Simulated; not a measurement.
All-electron atom: Rf in [Rn] 5f14 6d2 7s1 7d1 (not the ground configuration). All-electron calculation, scalar-relativistic Kohn-Sham, PBE, spin-polarised, spherical densities, finite nucleus; open shells are filled with parallel spins first (spin-orbit coupling, left out, can overturn this in heavy ions); Fermi nuclear charge, rms radius 5.95 fm (estimated from 0.836 A^(1/3) + 0.57 fm). Program: a radial shooting solver on a logarithmic mesh with Libxc functionals.

Normalised radial functions P(r) = r R(r), r in bohr:

```
   r/bohr * 6p up, o 5f down, + 7s up (the largest magnitude, 1.1, reaches the edge; | marks zero, & curves that meet)
0.0009876                             &+
 0.001404                             &+
 0.001997                             &+
 0.002862                             &+
  0.00407                             o&
 0.005787                             o&
 0.008294                             o+*
  0.01179                             &  *
  0.01677                            +o   *
  0.02404                           + o    *
  0.03418                           + |o  *
  0.04899                             &o
  0.06965                         *   | + o
  0.09904                       *     | +     o
    0.142                            +*            o
   0.2019                         +   |       *      o
    0.287                             +   *   o
   0.4114                   *o        |    +
    0.585     o              *        |+
   0.8318  o                   +      |         *
    1.192          o              +   |                       *
    1.695                    o        |       +          *
     2.41                          o  |        *      +
    3.455                            o| *           +
    4.912                             &     +
    6.985                             & +
    10.01                             &
    14.24                             &
    20.24                             &
    29.01                             &
```

6p up: eigenvalue -37.938 eV, 4 radial nodes at r = 0.0504, 0.143, 0.322, 0.708 bohr, <r> = 1.47 bohr, 90 % of the charge inside 2.13 bohr. 5f down: eigenvalue -21.457 eV, 1 radial node at r = 0.344 bohr, <r> = 0.937 bohr, 90 % of the charge inside 1.47 bohr. 7s up: eigenvalue -9.850 eV, 6 radial nodes at r = 0.0121, 0.0514, 0.133, 0.288, 0.597, 1.36 bohr, <r> = 3.05 bohr, 90 % of the charge inside 4.41 bohr.

Cost: the calculation behind this took 0.54 s (wall time) on one thread (processor not recorded).
